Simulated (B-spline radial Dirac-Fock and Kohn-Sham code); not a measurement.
## Kohn-Sham estimates against Dirac-Fock for the levels of Fm⁴⁷⁺

System: Fm⁴⁷⁺, [Kr] 4d10 4f7.

The density-functional columns are spherical, spin-unpolarised Dirac-Kohn-Sham results without Breit or QED terms: −ε is minus the orbital energy of the initial state and ΔSCF the difference of two total energies. The reference in the last column comes from Dirac-Fock ΔSCF + Breit + QED. All numbers are from a B-spline atomic structure program, in eV; a selection of levels is shown. For the 1s level of heavy atoms much of the gap between ΔSCF and the reference is the Breit and QED part, -991.5 eV here; for other levels the error of the functional can be larger.

| level | LDA −ε | LDA ΔSCF | Dirac-Fock |
| --- | --- | --- | --- |
| 1s | 144110.4 | 145028.5 | 144028.7 |
| 2s | 29467.1 | 29668.3 | 29676.2 |
| 2p1/2 | 28618.8 | 28877.9 | 28736.0 |
| 2p3/2 | 22774.6 | 22970.4 | 22957.7 |
| 3s | 9117.7 | 9194.9 | 9262.3 |
| 3p1/2 | 8722.4 | 8805.1 | 8837.4 |
| 3p3/2 | 7333.4 | 7405.0 | 7451.4 |
| 3d3/2 | 6712.3 | 6795.4 | 6804.7 |
| 3d5/2 | 6444.4 | 6523.9 | 6540.7 |
| 4s | 3764.1 | 3805.1 | 3843.8 |
| 4p1/2 | 3580.8 | 3622.5 | 3646.8 |
| 4p3/2 | 3164.8 | 3202.5 | 3231.1 |
| 4d3/2 | 2877.9 | 2916.8 | 2924.3 |
| 4d5/2 | 2799.9 | 2837.8 | 2847.0 |
| 4f | 2425.7 | 2466.7 | 2464.6 |

Values without a named source are computed, but for edge energies of neutral atoms, which are taken from tables.
